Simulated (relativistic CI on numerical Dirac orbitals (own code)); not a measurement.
# Sensitivity of the levels of Mc⁶³⁺ to α and to the nuclear radius

Calculated at this level of theory: Dirac-Coulomb-Breit CI, orbitals from a KLI potential per configuration, derivatives by finite differences, unscaled Slater integrals, QED left out (own radial code, finite nucleus).

Configurations in the expansion (outside the closed core [Kr] 4d10): 4f6, 4f5 5s, 4f4 5s2. Levels of other configurations are missing.

With x = (α/α₀)² − 1 an excitation energy changes as ω = ω₀ + qx; K = 2q/ω₀ is the relative enhancement. Terms are leading LS components, so labels can repeat. The field-shift factor is F = δν/δ⟨r²⟩ for the transition from the lowest level.

Lowest level 4f6 3P_0.

```csv
Level,ω₀ (cm⁻¹),q (cm⁻¹),K,F (GHz/fm²)
4f6 5D_1,347124,366100,2.11,174
4f6 3K_6,430773,351900,1.63,178
4f6 5D_2,441783,375500,1.7,187
4f6 3F_3,474493,371800,1.57,188
4f6 3G_4,500723,373100,1.49,192
4f6 3H_5,503725,369500,1.47,191
4f6 7F_0,725941,730800,2.01,349
4f6 5D_2,732567,715000,1.95,344
4f6 5G_6,769987,720700,1.87,352
4f6 7F_3,782039,732800,1.87,356
4f6 3K_7,800136,712300,1.78,352
4f6 7F_1,808591,738100,1.83,360
4f6 7F_4,809226,733200,1.81,359
```

At this charge energies of transitions that change n are usually good to better than 1 %, and those within a shell (Δn = 0) to a few per cent.
